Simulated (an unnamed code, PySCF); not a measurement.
C4H10O2, charge +1, doublet, at a GFN2-xTB geometry (a state made from the parent by changing its charge; the spin is typed, not shown lowest). Base run: PySCF with CASSCF(3,5)/STO-3G.

Input for PySCF:
```python
from pyscf import gto, scf, mcscf
import numpy

mol = gto.Mole()
mol.atom = '''
    C     1.94069579    0.91334094    0.49750253
    O     0.89471360    0.79460299   -0.43162069
    C     0.64119583   -0.44509277   -0.96257063
    C    -0.38257646   -1.26136668   -0.05067015
    O    -1.59341665   -0.63118841   -0.04131195
    C    -1.71761824    0.50916164    0.73654296
    H     1.85612709    0.18810701    1.31561687
    H     1.90770603    1.92889248    0.88948362
    H     2.90769810    0.74618950    0.00775439
    H     1.53652385   -1.07004865   -1.05066465
    H     0.15566943   -0.29927357   -1.93174509
    H    -0.51468831   -2.24564470   -0.50540388
    H     0.07276308   -1.33845415    0.94736665
    H    -2.74555703    0.85999369    0.64672820
    H    -1.44852698    0.33697027    1.78682067
    H    -1.02827228    1.28969285    0.35267599
'''
mol.basis = 'sto-3g'
mol.charge = 1
mol.spin = 1
mol.verbose = 4
mol.build()

mf = scf.ROHF(mol)
mf.kernel()
mc = mcscf.CASSCF(mf, 5, 3)
mc.fix_spin_(ss=0.75)
mc.kernel()
occ = numpy.linalg.eigvalsh(mc.fcisolver.make_rdm1(mc.ci, mc.ncas, mc.nelecas))[::-1]
ss = mc.fcisolver.spin_square(mc.ci, mc.ncas, mc.nelecas)[0]
print('natural occupations', occ.round(4), ' <S^2>', round(ss, 4))
```

Programs used: unnamed code, PySCF; a row that names a program was run with it.

Each row names what was changed in the base input (with any setting that the change needs).

```csv
change,ΔE vs base (mEh),natural occupations,<S^2> of the state,outcome
base,0.000,1.98 1.00 0.02 0.00 0.00,0.75,converged
fix_spin_ = off,0.000,1.98 1.00 0.02 0.00 0.00,0.75,converged
"active space = 9 electrons, 8 orbitals",-59.969,1.98 1.97 1.97 1.97 1.02 0.03 0.03 0.03,0.75,converged
conv_tol = 1e-5,0.002,1.98 1.00 0.02 0.00 0.00,0.75,converged
"active space = 7 electrons, 6 orbitals",-,-,-,not converged
correction = SC-NEVPT2,-261.3,1.98 1.00 0.02 0.00 0.00,0.75,converged
orbitals = fixed (CASCI),[?],1.99 1.00 0.01 0.00 0.00,0.75,converged
code = unnamed,[?],-,-,converged
state_average = 2 states,24.565,-,-,converged
"code = unnamed; correction = SC-NEVPT2, all electrons",-263.7,-,-,converged
orbitals = fixed (CASCI); correction = SC-NEVPT2,[?],1.99 1.00 0.01 0.00 0.00,0.75,converged
```

Q: Some entries are withheld; supply them.

A: 
- orbitals = fixed (CASCI), ΔE vs base (mEh): 30.170
- code = unnamed, ΔE vs base (mEh): -2.567
- orbitals = fixed (CASCI); correction = SC-NEVPT2, ΔE vs base (mEh): -282.0

Active orbitals are taken around the Fermi level unless the row says otherwise; CASSCF can end in different local minima, and two programs can end on different orbitals. State-averaged rows give the lowest state.

Open shells are given as the SCF converged; they aren't shown to be the lowest states, and a large step between rows can be another state.

The unnamed code warned in this series: other orbitals give a lower active-space energy.
